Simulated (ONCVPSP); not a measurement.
Pseudopotential generation for sulfur: ONCV, LDA (Perdew-Zunger), scalar-relativistic.

The input file (ONCVPSP 4.0.1):

```
# ATOM AND REFERENCE CONFIGURATION
# atsym  z   nc   nv     iexc    psfile
  S 16.00    1    4        3      upf
#
#   n    l    f
    1    0    2.00
    2    0    2.00
    2    1    6.00
    3    0    1.50
    3    1    4.50
#
# PSEUDOPOTENTIAL AND OPTIMIZATION
# lmax
    1
#
#   l,   rc,      ep,       ncon, nbas, qcut
    0    0.90    0.00    3    6   17.70
    1    0.75    0.00    4    8   17.80
#
# LOCAL POTENTIAL
# lloc, lpopt,  rc(5),   dvloc0
    4    5    0.55    0.00
#
# VANDERBILT-KLEINMAN-BYLANDER PROJECTORs
# l, nproj, debl
    0    2    3.00
    1    2    2.10
#
# MODEL CORE CHARGE
# icmod, fcfact, rcfact
    2    0.30    0.65
#
# LOG DERIVATIVE ANALYSIS
# epsh1, epsh2, depsh
   -9.00    5.00    0.04
#
# OUTPUT GRID
# rlmax, drl
    6.00    0.01
#
# TEST CONFIGURATIONS
# ncnf
    4
# nvcnf
#   n    l    f
    4
    2    0    2.00
    2    1    6.00
    3    0    2.00
    3    1    4.00
#
    4
    2    0    2.00
    2    1    6.00
    3    0    2.00
    3    1    3.00
#
    4
    2    0    2.00
    2    1    6.00
    3    0    2.00
    3    1    2.00
#
    4
    2    0    2.00
    2    1    6.00
    3    0    0.00
    3    1    6.00
#
```

Command:

```bash
oncvpsp.x < S.dat > S.out
```

Output (shortened: citation, most of the input echo, consistency checks and plot data are left out):

```
ONCVPSP  (Optimized Norm-Conservinng Vanderbilt PSeudopotential)
scalar-relativistic version 4.0.1

#   n    l    f        energy (Ha)
    1    0    2.00    -8.8122063E+01
    2    0    2.00    -7.7724516E+00
    2    1    6.00    -5.7773817E+00
    3    0    1.50    -6.4782251E-01
    3    1    4.50    -2.7149346E-01

Reference configufation results
  iterations    23
  all-electron total energy (Ha)   -3.97643152D+02

Begin loop to  construct optimized pseudo wave functions
and semi-local pseudopoentials for all angular momenta

Calculating optimized projector #   1

 for l=   0

    Fraction of norm inside rc  0.961030
    Optimizing pswf for qcut=  17.68 a_B^-1,  ecut= 156.25 Ha
    Residual kinetic energy error=  1.46D-08 Ha

    Energy error per electron        Cutoff
         Ha          eV             Ha
         0.01000     0.27211       33.07
         0.00100     0.02721       42.20
         0.00010     0.00272       77.40
         0.00001     0.00027       95.65

Calculating optimized projector #   2

 for l=   0

    Fraction of norm inside rc  0.077537
    Optimizing pswf for qcut=  17.68 a_B^-1,  ecut= 156.25 Ha
    Residual kinetic energy error=  1.05D-09 Ha

    Energy error per electron        Cutoff
         Ha          eV             Ha
         0.01000     0.27211       26.50
         0.00100     0.02721       37.73
         0.00010     0.00272       84.68
         0.00001     0.00027      106.02

Calculating optimized projector #   1

 for l=   1

    Fraction of norm inside rc  0.907860
    Optimizing pswf for qcut=  17.82 a_B^-1,  ecut= 158.81 Ha
    Residual kinetic energy error=  3.23D-05 Ha

    Energy error per electron        Cutoff
         Ha          eV             Ha
         0.01000     0.27211      114.87
         0.00100     0.02721      134.48
         0.00010     0.00272      149.99
         0.00001     0.00027      276.11

Calculating optimized projector #   2

 for l=   1

    Fraction of norm inside rc  0.034794
    Optimizing pswf for qcut=  17.82 a_B^-1,  ecut= 158.81 Ha
    Residual kinetic energy error=  1.61D-05 Ha

    Energy error per electron        Cutoff
         Ha          eV             Ha
         0.01000     0.27211       95.69
         0.00100     0.02721      123.12
         0.00010     0.00272      144.09
         0.00001     0.00027      167.12

Construct Vanderbilt / Kleinmman-Bylander projectors

B matrix Hermiticity error, ll=   0
   1   2    1.1785E-03

  Orthonormal projector coefficients  1.5455E+01  2.7352E+00

B matrix Hermiticity error, ll=   1
   1   2    7.0865E-04

  Orthonormal projector coefficients -1.7537E+01 -5.2078E+00

Model core correction analysis
  based on d2Exc/dn_idn_j

d2excae - all-electron derivatives

   -9.434040D-02   -8.752197D-02   -7.679466D-03   -4.623378D-03
   -8.752273D-02   -9.672845D-02   -7.722968D-03   -5.618615D-03
   -7.679619D-03   -7.723085D-03   -3.378366D-02   -2.804123D-02
   -4.623543D-03   -5.618815D-03   -2.804224D-02   -2.606139D-02

d2excps - pseudofunction derivatives with no core correction

   -9.669104D-02   -9.510644D-02   -8.378085D-03   -5.521796D-03
   -9.510649D-02   -9.973760D-02   -8.138003D-03   -5.722323D-03
   -8.378444D-03   -8.138160D-03   -3.387247D-02   -2.810495D-02
   -5.522047D-03   -5.722563D-03   -2.810595D-02   -2.606740D-02

rms 2nd derivative error    2.878705E-03

amplitude prefactor, scale prefactor
    4.9294    1.3868

d2excps - pseudofunction derivatives with core correction

   -8.919225D-02   -9.129808D-02   -7.587844D-03   -5.230893D-03
   -9.129755D-02   -9.717893D-02   -7.744762D-03   -5.531235D-03
   -7.587928D-03   -7.744876D-03   -3.378904D-02   -2.807483D-02
   -5.231066D-03   -5.531449D-03   -2.807583D-02   -2.605307D-02

rms 2nd derivative error    1.870630E-03

Pseudoatom total energy -149.924546

Diagnostic tests using Vanderbilt-Kleinman-Bylander pseudopotentials
  1 or more projectors used as specified by nproj input data

   l    rcore       rmatch      e in        delta e   norm test  slope test

   0   0.9027821   0.9301925  -7.7724516   0.0000276   1.0002651   1.0002344
   0   0.9027821   0.9301925  -0.6478225   0.0000268   1.0000708   1.0000503

   1   0.7544726   0.7773801  -5.7773817  -0.0000486   1.0002421   1.0002741
   1   0.7544726   0.7773801  -0.2714935   0.0000407   1.0001513   1.0001421

 Testing for bound ghosts
   n   l    E NL Schr. Eq   E Basis Diag.   E Cutoff

   1   0       -7.772424       -7.772417    157.46
   2   0       -0.647796       -0.466992    157.46

   2   1       -5.777430       -5.777269    532.94
   3   1       -0.271453        0.363832    532.94

 Testing for highly-localized positive-energy ghosts
       l    <radius>/rc     E Basis Diag.   E Cutoff

Test configuration 0

   n   l     f        eae           eps        diff
   1   0  2.0000  -88.12206313
   2   0  2.0000   -7.77245163   -7.77242402    2.76D-05
   2   1  6.0000   -5.77738172   -5.77743027   -4.86D-05
   3   0  1.5000   -0.64782251   -0.64779572    2.68D-05
   3   1  4.5000   -0.27149346   -0.27145276    4.07D-05

    Total energies and differences
      AE_ref= -3.97643152D+02  AE_tst= -3.97643152D+02  dif=  0.00D+00
      PS_ref= -1.49924546D+02  PS_tst= -1.49924546D+02  dif=  1.71D-13
      PSP excitation error= -1.71D-13

Test configuration 1

   n   l     f        eae           eps        diff
   1   0  2.0000  -88.09593962
   2   0  2.0000   -7.74654427   -7.74561518    9.29D-04
   2   1  6.0000   -5.75184792   -5.75066885    1.18D-03
   3   0  2.0000   -0.63518121   -0.63514358    3.76D-05
   3   1  4.0000   -0.26136258   -0.26130656    5.60D-05

    Total energies and differences
      AE_ref= -3.97643152D+02  AE_tst= -3.97830689D+02  dif= -1.88D-01
      PS_ref= -1.49924546D+02  PS_tst= -1.50112095D+02  dif= -1.88D-01
      PSP excitation error=  1.21D-05

Test configuration 2

   n   l     f        eae           eps        diff
   1   0  2.0000  -88.53589226
   2   0  2.0000   -8.17718691   -8.17614759    1.04D-03
   2   1  6.0000   -6.18353170   -6.18135387    2.18D-03
   3   0  2.0000   -1.01548600   -1.01542952    5.65D-05
   3   1  3.0000   -0.62046054   -0.62032620    1.34D-04

    Total energies and differences
      AE_ref= -3.97643152D+02  AE_tst= -3.97394746D+02  dif=  2.48D-01
      PS_ref= -1.49924546D+02  PS_tst= -1.49676210D+02  dif=  2.48D-01
      PSP excitation error=  7.03D-05

Test configuration 3

   n   l     f        eae           eps        diff
   1   0  2.0000  -89.06810496
   2   0  2.0000   -8.69059595   -8.68952346    1.07D-03
   2   1  6.0000   -6.69895113   -6.69503360    3.92D-03
   3   0  2.0000   -1.44787833   -1.44779448    8.39D-05
   3   1  2.0000   -1.03177995   -1.03148544    2.95D-04

    Total energies and differences
      AE_ref= -3.97643152D+02  AE_tst= -3.96572547D+02  dif=  1.07D+00
      PS_ref= -1.49924546D+02  PS_tst= -1.48854162D+02  dif=  1.07D+00
      PSP excitation error=  2.21D-04

Test configuration 4

   n   l     f        eae           eps        diff
   1   0  2.0000  -88.19536795
   2   0  2.0000   -7.84580008   -7.84854204   -2.74D-03
   2   1  6.0000   -5.84949213   -5.85339106   -3.90D-03
   3   1  6.0000   -0.29981052   -0.29981006    4.62D-07

    Total energies and differences
      AE_ref= -3.97643152D+02  AE_tst= -3.97073412D+02  dif=  5.70D-01
      PS_ref= -1.49924546D+02  PS_tst= -1.49354795D+02  dif=  5.70D-01
      PSP excitation error= -1.19D-05
```

The run took about 2.4 s on one core of a shared server CPU.
